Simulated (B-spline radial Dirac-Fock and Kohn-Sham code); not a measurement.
Am⁵⁺ 5d5/2: cross section and angular parameters

System: Am⁵⁺ in the configuration [Rn] 5f4; threshold 181.1 eV (orbital energy of the model). Model: Dirac-Hartree-Slater photoionisation with a Latter tail; cross sections with all multipoles, angular parameters from the dipole term and its interference with E2. Program: a B-spline atomic structure program.

```csv
hν (eV),σ (kb),β,γ,δ
195,494,1.532,-0.687,0.071
244,?,?,?,?
366,161,-0.590,-0.084,0.037
407,163,-0.377,-0.096,0.068
411,163,-0.355,-0.092,0.070
425,163,-0.282,-0.077,0.075
479,162,-0.021,0.008,0.081
586,152,0.367,0.162,0.068
600,151,0.407,0.177,0.066
712,135,0.657,0.246,0.047
787,124,0.779,0.258,0.036
1430,58.4,1.237,0.071,0.002
1486.9,55.0,1.255,0.055,0.001
1510,53.6,1.261,0.049,0.001
1960,34.5,1.351,-0.030,0.003
2070,31.2,1.365,-0.038,0.004
3310,12.2,1.419,0.034,0.021
5414.7,3.84,1.382,0.400,0.052
5600,3.52,1.377,0.434,0.055
6000,2.95,1.365,0.508,0.061
8070,1.33,1.300,0.872,0.093
9251.7,0.905,1.263,1.058,0.112
10600,0.609,1.223,1.250,0.133
12000,0.421,1.183,1.431,0.155
```

Q: Give the values at 244 eV.

A: σ = 210 kb, β = 0.530, γ = 0.365, δ = -0.040.

Values without a named source are computed, but for edge energies of neutral atoms, which are taken from tables.
